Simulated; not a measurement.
Results of a calculation; reference values are marked as such.
Species: the fermium ion Fm35+. Configuration: [Kr] 4d10 4f14 5s1.75 5p3 6p0.25 (fractional occupations, a model configuration).

Level of theory: scalar-relativistic Kohn-Sham, PBEsol, spin-polarised, spherical densities, finite nucleus; open shells are filled with parallel spins first (spin-orbit coupling, left out, can overturn this in heavy ions); Fermi nuclear charge, rms radius 5.89 fm (estimated from 0.836 A^(1/3) + 0.57 fm) (a radial shooting solver on a logarithmic mesh with Libxc functionals).

Energy parts (Ry):
| part | energy |
|---|---|
| total | -68204.3022 |
| kinetic | 83561.0857 |
| electron-nucleus | -170122.3939 |
| Hartree | 19349.8707 |
| exchange-correlation | -992.8647 |

Orbitals (lengths in bohr, moments of r in powers of bohr; r(max) is where P^2 peaks; r(90%) holds 90 % of the orbital's charge):
| orbital | occ. | eigenvalue (Ry) | <r> | r(max) | r(90%) | <r^2> |
|---|---|---|---|---|---|---|
| 1s up | 1 | -10558.97 | 0.01200 | 0.006922 | 0.0225 | 0.0002051 |
| 1s down | 1 | -10558.86 | 0.01200 | 0.006922 | 0.0225 | 0.0002051 |
| 2s up | 1 | -2107.813 | 0.05032 | 0.04226 | 0.0790 | 0.003026 |
| 2s down | 1 | -2107.750 | 0.05032 | 0.04226 | 0.0790 | 0.003026 |
| 2p up | 3 | -1711.206 | 0.04810 | 0.03707 | 0.0789 | 0.002843 |
| 2p down | 3 | -1711.119 | 0.04810 | 0.03707 | 0.0789 | 0.002843 |
| 3s up | 1 | -606.1772 | 0.1300 | 0.1203 | 0.191 | 0.01938 |
| 3s down | 1 | -606.1063 | 0.1300 | 0.1203 | 0.191 | 0.01938 |
| 3p up | 3 | -498.0054 | 0.1361 | 0.1252 | 0.204 | 0.02153 |
| 3p down | 3 | -497.9297 | 0.1361 | 0.1252 | 0.204 | 0.02153 |
| 3d up | 5 | -416.1890 | 0.1243 | 0.1027 | 0.192 | 0.01804 |
| 3d down | 5 | -416.1159 | 0.1243 | 0.1027 | 0.192 | 0.01804 |
| 4s up | 1 | -218.7899 | 0.2772 | 0.2657 | 0.396 | 0.08666 |
| 4s down | 1 | -218.6738 | 0.2772 | 0.2657 | 0.396 | 0.08661 |
| 4p up | 3 | -183.1464 | 0.3011 | 0.2875 | 0.433 | 0.1028 |
| 4p down | 3 | -183.0163 | 0.3009 | 0.2876 | 0.433 | 0.1027 |
| 4d up | 5 | -151.7092 | 0.3090 | 0.2889 | 0.454 | 0.1095 |
| 4d down | 5 | -151.5607 | 0.3086 | 0.2889 | 0.453 | 0.1092 |
| 4f up | 7 | -120.2749 | 0.2949 | 0.2450 | 0.449 | 0.1001 |
| 4f down | 7 | -120.1257 | 0.2942 | 0.2449 | 0.447 | 0.09963 |
| 5s up | 1 | -104.9062 | 0.5277 | 0.5228 | 0.735 | 0.3101 |
| 5s down | 0.75 | -104.2067 | 0.5266 | 0.5213 | 0.734 | 0.3090 |
| 5p up | 3 | -91.68475 | 0.5754 | 0.5726 | 0.803 | 0.3698 |
| 5p down | 0 | -90.92823 | 0.5750 | 0.5713 | 0.804 | 0.3695 |
| 5d up | 0 | -78.93281 | 0.6138 | 0.6105 | 0.866 | 0.4236 |
| 5d down | 0 | -78.18297 | 0.6143 | 0.6097 | 0.867 | 0.4244 |
| 5f up | 0 | -66.28270 | 0.6443 | 0.6350 | 0.925 | 0.4710 |
| 5f down | 0 | -65.56798 | 0.6455 | 0.6346 | 0.928 | 0.4729 |
| 6s up | 0 | -62.04910 | 0.8678 | 0.8993 | 1.19 | 0.8373 |
| 6s down | 0 | -61.58594 | 0.8691 | 0.9000 | 1.19 | 0.8394 |
| 6p up | 0.25 | -55.76705 | 0.9385 | 0.9784 | 1.29 | 0.9814 |
| 6p down | 0 | -55.31810 | 0.9390 | 0.9789 | 1.29 | 0.9826 |
| 7p up | 0 | -37.69803 | 1.383 | 1.494 | 1.89 | 2.132 |

The highest occupied level is 6p up at -758.75 eV. The configuration is held as typed, so some empty levels lie below it. The electron density at the nucleus is 1.366e+07 e/bohr^3 (large components only). The spin density at the nucleus is 4882 e/bohr^3 (1s -64, 2s 29, 3s 27, 4s -1, 5s 4890). The density falls to 0.001 e/bohr^3 at r = 1.55 bohr. Spin moment in Bohr magnetons: 3.5.

Cost: the calculation behind this took 0.26 s on one thread (processor not recorded).
